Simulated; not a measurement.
Nudged elastic band run: Cl3GaH5NSi

input.yaml

```yaml
crystal:
  periodic: [false, false, false]
  atoms:
    - { symbol: Ga, position_ang: [-0.001455, -0.213837, 0.132344] }
    - { symbol: Cl, position_ang: [-0.64002, 1.458218, 1.369974] }
    - { symbol: Cl, position_ang: [2.099105, -0.236147, -0.434419] }
    - { symbol: Cl, position_ang: [-1.408981, -0.882403, -1.386746] }
    - { symbol: "N", position_ang: [-0.154646, -1.779756, 1.504391] }
    - { symbol: H, position_ang: [-0.847989, -2.39457, 1.097261] }
    - { symbol: Si, position_ang: [1.324187, -2.71269, 2.012754] }
    - { symbol: H, position_ang: [1.850739, -3.374488, 0.813145] }
    - { symbol: H, position_ang: [2.24976, -1.750438, 2.622674] }
    - { symbol: H, position_ang: [0.876446, -3.709595, 3.006038] }
    - { symbol: H, position_ang: [-0.600945, -1.352897, 2.306385] }
basis:
  gaussian: { orbitals: def2-SVP }
hamiltonian:
  xc: hf
neb:
  order_check: false
  images: 7
  f_tol: 0.05
  max_iterations: 60
  final_atoms:
    - { symbol: Ga, position_ang: [0.23324069, -0.72994955, -0.20632395] }
    - { symbol: Cl, position_ang: [-1.02283893, 0.96571044, 2.10906926] }
    - { symbol: Cl, position_ang: [1.97874246, 0.50000694, -0.38333137] }
    - { symbol: Cl, position_ang: [-1.39001495, -0.42283164, -1.58040933] }
    - { symbol: "N", position_ang: [0.19484168, -2.20871245, 0.85513951] }
    - { symbol: H, position_ang: [-0.63799077, -2.75852088, 0.72653144] }
    - { symbol: Si, position_ang: [1.37103738, -2.90568121, 1.92843129] }
    - { symbol: H, position_ang: [1.71092133, -4.29479429, 1.5365768] }
    - { symbol: H, position_ang: [2.58665442, -2.06639216, 1.89303153] }
    - { symbol: H, position_ang: [0.86502241, -2.95582323, 3.32540401] }
    - { symbol: H, position_ang: [-1.14341472, -0.07161497, 2.83968181] }
  initial_path:
    images:
      - { positions_ang: [[-0.001455, -0.213837, 0.132344], [-0.64002, 1.458218, 1.369974], [2.099105, -0.236147, -0.434419], [-1.408981, -0.882403, -1.386746], [-0.154646, -1.779756, 1.504391], [-0.847989, -2.39457, 1.097261], [1.324187, -2.71269, 2.012754], [1.850739, -3.374488, 0.813145], [2.24976, -1.750438, 2.622674], [0.876446, -3.709595, 3.006038], [-0.600945, -1.352897, 2.306385]] }
      - { positions_ang: [[-0.02142593, -0.16784952, 0.09774415], [-0.54174735, 1.07359422, 1.67201911], [2.05321374, -0.12916202, -0.57488588], [-1.5404867, -0.71379886, -1.35276365], [-0.06941524, -1.86894378, 1.296991], [-0.68983814, -2.52928625, 0.84865261], [1.26675566, -2.65638468, 2.06268171], [1.74399832, -3.50803166, 1.17745844], [2.26851865, -1.7383146, 2.52749914], [0.72343201, -3.31562731, 3.0945892], [-0.44680401, -1.39479854, 2.19381517]] }
      - { positions_ang: [[-0.04139685, -0.12186203, 0.06314429], [-0.4434747, 0.68897044, 1.97406422], [2.00732248, -0.02217704, -0.71535276], [-1.67199239, -0.54519473, -1.3187813], [0.01581552, -1.95813157, 1.08959099], [-0.53168729, -2.66400249, 0.60004422], [1.20932432, -2.60007936, 2.11260942], [1.63725763, -3.64157532, 1.54177188], [2.28727729, -1.72619119, 2.43232428], [0.57041803, -2.92165961, 3.1831404], [-0.29266303, -1.43670009, 2.08124534]] }
      - { positions_ang: [[-0.06136778, -0.07587455, 0.02854444], [-0.34520205, 0.30434666, 2.27610933], [1.96143121, 0.08480794, -0.85581964], [-1.80349809, -0.37659059, -1.28479895], [0.10104627, -2.04731935, 0.88219099], [-0.37353643, -2.79871874, 0.35143583], [1.15189297, -2.54377404, 2.16253714], [1.53051695, -3.77511898, 1.90608532], [2.30603594, -1.71406779, 2.33714943], [0.41740404, -2.52769192, 3.2716916], [-0.13852204, -1.47860163, 1.96867551]] }
      - { positions_ang: [[-0.0813387, -0.02988707, -0.00605541], [-0.2469294, -0.08027712, 2.57815444], [1.91553995, 0.19179292, -0.99628653], [-1.93500378, -0.20798646, -1.2508166], [0.18627703, -2.13650714, 0.67479099], [-0.21538558, -2.93343498, 0.10282744], [1.09446163, -2.48746872, 2.21246485], [1.42377627, -3.90866264, 2.27039877], [2.32479459, -1.70194438, 2.24197457], [0.26439005, -2.13372422, 3.36024279], [0.01561894, -1.52050318, 1.85610569]] }
      - { positions_ang: [[-0.00269385, -0.20490269, -0.05612255], [-0.44090678, 0.18121977, 2.46088315], [1.93134058, 0.26884642, -0.84304774], [-1.79875658, -0.26169775, -1.33321478], [0.18841819, -2.15455847, 0.71987812], [-0.32103688, -2.88970646, 0.25875344], [1.16360557, -2.59202185, 2.14145646], [1.49556253, -4.00519555, 2.08694327], [2.39025955, -1.79305633, 2.15473881], [0.41454814, -2.33924898, 3.3515331], [-0.27413947, -1.15828112, 2.10199972]] }
      - { positions_ang: [[0.07595099, -0.37991831, -0.10618968], [-0.63488416, 0.44271666, 2.34361185], [1.94714121, 0.34589993, -0.68980895], [-1.66250937, -0.31540905, -1.41561296], [0.19055936, -2.17260979, 0.76496525], [-0.42668818, -2.84597793, 0.41467944], [1.2327495, -2.69657497, 2.07044807], [1.5673488, -4.10172846, 1.90348778], [2.4557245, -1.88416827, 2.06750305], [0.56470623, -2.54477373, 3.3428234], [-0.56389789, -0.79605907, 2.34789375]] }
      - { positions_ang: [[0.15459584, -0.55493393, -0.15625682], [-0.82886155, 0.70421355, 2.22634055], [1.96294183, 0.42295343, -0.53657016], [-1.52626216, -0.36912034, -1.49801115], [0.19270052, -2.19066112, 0.81005238], [-0.53233948, -2.80224941, 0.57060544], [1.30189344, -2.80112809, 1.99943968], [1.63913507, -4.19826138, 1.72003229], [2.52118946, -1.97528022, 1.98026729], [0.71486432, -2.75029848, 3.33411371], [-0.85365631, -0.43383702, 2.59378778]] }
      - { positions_ang: [[0.23324069, -0.72994955, -0.20632395], [-1.02283893, 0.96571044, 2.10906926], [1.97874246, 0.50000694, -0.38333137], [-1.39001495, -0.42283164, -1.58040933], [0.19484168, -2.20871245, 0.85513951], [-0.63799077, -2.75852088, 0.72653144], [1.37103738, -2.90568121, 1.92843129], [1.71092133, -4.29479429, 1.5365768], [2.58665442, -2.06639216, 1.89303153], [0.86502241, -2.95582323, 3.32540401], [-1.14341472, -0.07161497, 2.83968181]] }
```

Run as:

```bash
$ dft run input.yaml --threads 4 --pin off --max-ram 5120MiB --backend cpu --events-out ev --progress --plain --runs-dir out
```

Output, in part (warnings, iteration lines, the closing report on the highest movable image, with atoms numbered from 0):

```
NEB end point (image 0): max|allowed force component| = 1.917e-2 eV/Å (the criterion of neb.relax_end_points is 1.000e-2)
NEB end point (image 8): max|allowed force component| = 9.828e-3 eV/Å (the criterion of neb.relax_end_points is 1.000e-2)
NEB iter   1: max|band force component| = 6.038e0 eV/Å  barrier→ = 6.6140 eV  barrier← = 4.7710 eV  Δτ_max = 0.2000 Å  (307 SCF iters)
NEB iter   2: max|band force component| = 3.852e0 eV/Å  barrier→ = 3.5811 eV  barrier← = 1.7381 eV  Δτ_max = 0.2000 Å  (225 SCF iters)
NEB iter   3: max|band force component| = 4.712e0 eV/Å  barrier→ = 2.5994 eV  barrier← = 0.7564 eV  Δτ_max = 0.0989 Å  (223 SCF iters)
NEB iter   4: max|band force component| = 2.077e0 eV/Å  barrier→ = 2.5578 eV  barrier← = 0.7149 eV  Δτ_max = 0.1991 Å  (236 SCF iters)
NEB iter   5: max|band force component| = 2.121e0 eV/Å  barrier→ = 2.5416 eV  barrier← = 0.6986 eV  Δτ_max = 0.2000 Å  (228 SCF iters)
NEB iter   6: max|band force component| = 1.502e0 eV/Å  barrier→ = 2.2403 eV  barrier← = 0.3973 eV  Δτ_max = 0.2000 Å  (227 SCF iters)
NEB iter   7: max|band force component| = 5.999e-1 eV/Å  barrier→ = 2.0760 eV  barrier← = 0.2330 eV  Δτ_max = 0.2000 Å  (227 SCF iters)
NEB iter   8: max|band force component| = 1.446e0 eV/Å  barrier→ = 2.0147 eV  barrier← = 0.1717 eV  Δτ_max = 0.1019 Å  (222 SCF iters)
NEB iter   9: max|band force component| = 5.922e-1 eV/Å  barrier→ = 1.9456 eV  barrier← = 0.1026 eV  Δτ_max = 0.2000 Å  (230 SCF iters)
NEB iter  10: max|band force component| = 1.229e0 eV/Å  barrier→ = 2.3680 eV  barrier← = 0.5250 eV  Δτ_max = 0.1022 Å  (226 SCF iters)
NEB iter  11: max|band force component| = 4.424e-1 eV/Å  barrier→ = 2.1999 eV  barrier← = 0.3569 eV  CI = image 5  Δτ_max = 0.2000 Å  (219 SCF iters)
NEB iter  12: max|band force component| = 3.749e-1 eV/Å  barrier→ = 2.1641 eV  barrier← = 0.3211 eV  CI = image 5  Δτ_max = 0.2000 Å  (229 SCF iters)
NEB iter  13: max|band force component| = 3.739e-1 eV/Å  barrier→ = 2.1540 eV  barrier← = 0.3110 eV  CI = image 5  Δτ_max = 0.1376 Å  (225 SCF iters)
NEB iter  14: max|band force component| = 2.566e-1 eV/Å  barrier→ = 2.1494 eV  barrier← = 0.3064 eV  CI = image 5  Δτ_max = 0.2000 Å  (231 SCF iters)
NEB iter  15: max|band force component| = 1.392e-1 eV/Å  barrier→ = 2.1459 eV  barrier← = 0.3029 eV  CI = image 5  Δτ_max = 0.1259 Å  (231 SCF iters)
NEB iter  16: max|band force component| = 2.721e-1 eV/Å  barrier→ = 2.1441 eV  barrier← = 0.3011 eV  CI = image 5  Δτ_max = 0.0629 Å  (227 SCF iters)
NEB iter  17: max|band force component| = 9.609e-2 eV/Å  barrier→ = 2.1431 eV  barrier← = 0.3001 eV  CI = image 5  Δτ_max = 0.0678 Å  (228 SCF iters)
NEB iter  18: max|band force component| = 9.994e-2 eV/Å  barrier→ = 2.1424 eV  barrier← = 0.2994 eV  CI = image 5  Δτ_max = 0.0340 Å  (222 SCF iters)
NEB iter  19: max|band force component| = 5.085e-2 eV/Å  barrier→ = 2.1418 eV  barrier← = 0.2988 eV  CI = image 5  Δτ_max = 0.0340 Å  (215 SCF iters)
NEB iter  20: max|band force component| = 3.995e-2 eV/Å  barrier→ = 2.1413 eV  barrier← = 0.2983 eV  CI = image 5  Δτ_max = 0.0340 Å  (428 SCF iters)
NEB iter  21: max|band force component| = 2.837e-1 eV/Å  barrier→ = 2.1414 eV  barrier← = 0.2984 eV  CI = image 5  Δτ_max = 0.0339 Å  (35 SCF iters)
NEB iter  22: max|band force component| = 3.796e-1 eV/Å  barrier→ = 2.1412 eV  barrier← = 0.2982 eV  CI = image 5  Δτ_max = 0.0517 Å  (217 SCF iters)
NEB iter  23: max|band force component| = 9.998e-2 eV/Å  barrier→ = 2.1410 eV  barrier← = 0.2980 eV  CI = image 5  Δτ_max = 0.0687 Å  (214 SCF iters)
NEB iter  24: max|band force component| = 9.406e-2 eV/Å  barrier→ = 2.1410 eV  barrier← = 0.2980 eV  CI = image 5  Δτ_max = 0.0435 Å  (188 SCF iters)
NEB iter  25: max|band force component| = 3.901e-2 eV/Å  barrier→ = 2.1410 eV  barrier← = 0.2980 eV  CI = image 5  Δτ_max = 0.0000 Å  (420 SCF iters)
Total energy: -99250.63635051 eV, -3647.3936113836 hartree
Atom 0 at     0.079795    -0.623477    -0.125935 Å, force     0.000331     0.001573    -0.000365 eV/Å
Atom 1 at    -0.734326     0.814605     1.891175 Å, force     0.000312    -0.000793    -0.000459 eV/Å
Atom 2 at     2.033535     0.075723    -0.661816 Å, force    -0.000101     0.000065     0.000018 eV/Å
Atom 3 at    -1.516650    -0.655978    -1.558067 Å, force    -0.000082    -0.000070    -0.000211 eV/Å
Atom 4 at    -0.041602    -1.867336     1.310952 Å, force     0.000936    -0.003030     0.002774 eV/Å
Atom 5 at    -0.860682    -2.449863     1.209435 Å, force    -0.000387     0.000671    -0.000720 eV/Å
Atom 6 at     1.296480    -2.739847     2.069997 Å, force    -0.000987     0.000908    -0.000972 eV/Å
Atom 7 at     1.955386    -3.668770     1.124867 Å, force     0.000074    -0.000260    -0.000143 eV/Å
Atom 8 at     2.274979    -1.744796     2.549398 Å, force    -0.000085     0.000060    -0.000132 eV/Å
Atom 9 at     0.751045    -3.516472     3.204823 Å, force     0.000223     0.000286     0.000270 eV/Å
Atom 10 at    -0.491759    -0.572391     2.028973 Å, force    -0.000234     0.000591    -0.000059 eV/Å
Dipole moment:    -0.074171    -0.575465     0.423228 e Å
```

The run converged. The band force fell under the threshold earlier too, but the program's further tests of the path sent the band on. A vibrational analysis at the climbing image gives one clearly imaginary mode, 890i cm⁻¹: a first-order saddle point. The orbitals stay closed-shell, which can raise the energy where a bond breaks towards radicals; this wasn't checked here.

Final band (atoms are numbered from 1 in the order of the input):

```json
{"image": "0", "path coordinate (Å)": "0.00", "energy (eV)": "0.00", "Ga1–Cl2 (Å)": "2.18", "N5–H11 (Å)": "1.01", "Cl2–H11 (Å)": "2.96"}
{"image": "1", "path coordinate (Å)": "0.37", "energy (eV)": "0.02", "Ga1–Cl2 (Å)": "2.18", "N5–H11 (Å)": "1.01", "Cl2–H11 (Å)": "2.81"}
{"image": "2", "path coordinate (Å)": "0.73", "energy (eV)": "0.11", "Ga1–Cl2 (Å)": "2.20", "N5–H11 (Å)": "1.01", "Cl2–H11 (Å)": "2.52"}
{"image": "3", "path coordinate (Å)": "1.10", "energy (eV)": "0.39", "Ga1–Cl2 (Å)": "2.27", "N5–H11 (Å)": "1.03", "Cl2–H11 (Å)": "2.15"}
{"image": "4", "path coordinate (Å)": "1.46", "energy (eV)": "1.34", "Ga1–Cl2 (Å)": "2.46", "N5–H11 (Å)": "1.16", "Cl2–H11 (Å)": "1.77"}
{"image": "5", "path coordinate (Å)": "1.83", "energy (eV)": "2.14", "Ga1–Cl2 (Å)": "2.61", "N5–H11 (Å)": "1.55", "Cl2–H11 (Å)": "1.41"}
{"image": "6", "path coordinate (Å)": "2.67", "energy (eV)": "1.88", "Ga1–Cl2 (Å)": "3.03", "N5–H11 (Å)": "2.46", "Cl2–H11 (Å)": "1.28"}
{"image": "7", "path coordinate (Å)": "3.51", "energy (eV)": "1.85", "Ga1–Cl2 (Å)": "3.08", "N5–H11 (Å)": "3.08", "Cl2–H11 (Å)": "1.27"}
{"image": "8", "path coordinate (Å)": "4.36", "energy (eV)": "1.84", "Ga1–Cl2 (Å)": "3.13", "N5–H11 (Å)": "3.21", "Cl2–H11 (Å)": "1.27"}
```

Run time: 5.3 min on 4 threads of Arm Neoverse V2, on a shared host, peak memory 0.44 GiB.
